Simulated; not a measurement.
Program: an electronic-structure code. Geometries: PBE0-D4/def2-TZVP. ΔE: electronic, gas phase. CCSD(T)/CBS adds triple-zeta CCSD(T) − MP2 to the extrapolated MP2 energy (def2 sets, frozen cores). Functionals use def2-TZVPP. B3LYP here is the variant with VWN-RPA as its local correlation; programs differ in this. Each species was taken in one conformer, which may not be the lowest.

Reaction (redistribution): `CO[SiH2]BO` + `C=CS[SiH3]` → `C=CSBO` + `CO[SiH2][SiH3]`

Task: Is it downhill or uphill in electronic energy at CCSD(T)/CBS, and by how much? (Best estimate.)

Result: The calculation gave: Downhill: ΔE = -28.5 kJ/mol.

Task: What do these levels give: r2SCAN-D4, PBE0-D4, B3LYP-D4, B2PLYP, r2SCAN, PBE0, B3LYP, SCS-MP2/def2-TZVPP, CCSD/def2-TZVPP, CCSD(T)/def2-TZVPP, HF/CBS(def2), MP2/CBS(def2)? (An estimate is asked.)

Result: The calculation gave: r2SCAN-D4 -34.2, PBE0-D4 -34.7, B3LYP-D4 -32.6, B2PLYP -30.8, r2SCAN -34.2, PBE0 -34.5, B3LYP -32.3, SCS-MP2/def2-TZVPP -26.5, CCSD/def2-TZVPP -29.9, CCSD(T)/def2-TZVPP -30.4, HF/CBS(def2) -28.9, MP2/CBS(def2) -26.5 kJ/mol.

Largest T1 diagnostic among the species: 0.014.

Wall times of runs on species here (10 to 12 atoms): PBE0-D4/def2-TZVPP single point (4 runs), 2.6 to 4.1 s each; PBE0-D4/def2-TZVP vibrational analysis (2 runs), 2.9 to 3.6 min each. They ran on 2 to 4 threads of Arm Neoverse V1 (where recorded). Some hosts were shared with other jobs. The program was a development build.
